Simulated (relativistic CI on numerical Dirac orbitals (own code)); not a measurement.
# Sensitivity of the levels of Am IV to α

Computed by Dirac-Coulomb-Breit CI, separate exchange-only KLI orbitals for each configuration, valence Slater integrals scaled by 0.85, P86 correlation energy added to each configuration, derivatives by finite differences, QED left out (own radial code, finite nucleus).

Configuration list (outside the closed core [Rn]): 5f6, 5f5.7s, 5f4.7s2. The list is cut by size and lacks configurations that can hold low levels.

With x = (α/α₀)² − 1 an excitation energy changes as ω = ω₀ + qx; K = 2q/ω₀ is the relative enhancement. Terms are leading LS components, so labels can repeat.

Lowest level 5f6 7F_0.

```csv
Level,ω₀ (cm⁻¹),q (cm⁻¹),K
5f6 7F_1,2379.0,4494,3.78
5f6 7F_2,4830.9,7682,3.18
5f6 7F_3,7052.2,9711,2.75
5f6 7F_4,9020.1,10960,2.43
5f6 7F_5,10698.2,11480,2.15
5f6 7F_6,11895.3,10590,1.78
5f6 7F_0,12483.9,4215,0.675
5f6 5D_1,17087.1,7429,0.87
5f6 5L_6,19385.6,2416,0.249
5f6 5D_2,21546.9,9366,0.869
5f6 5G_2,22795.8,3445,0.302
5f6 5L_7,23334.7,6570,0.563
5f6 5G_3,23636.2,4595,0.389
5f6 5H_5,23890.2,5817,0.487
5f6 5L_6,24404.7,8340,0.683
5f6 5H_4,24420.8,6245,0.511
5f6 5D_3,25583.1,9394,0.734
5f6 5L_8,25822.6,8702,0.674
5f6 5L_10,27157.8,7720,0.569
5f6 5L_9,27399.8,9813,0.716
5f6 5F_4,28088.3,5626,0.401
5f6 5D_0,28223.2,8046,0.57
5f6 5H_7,28826.0,9009,0.625
```

Correlation outside the listed configurations is missing or only estimated: errors of thousands of cm⁻¹ between configurations and terms are usual at this charge. Rates and lifetimes follow the computed energies and can be off by large factors. The fine structure of a lone outer electron comes out too small, for d and f at times inverted, and misplaced configurations move strength between like terms.
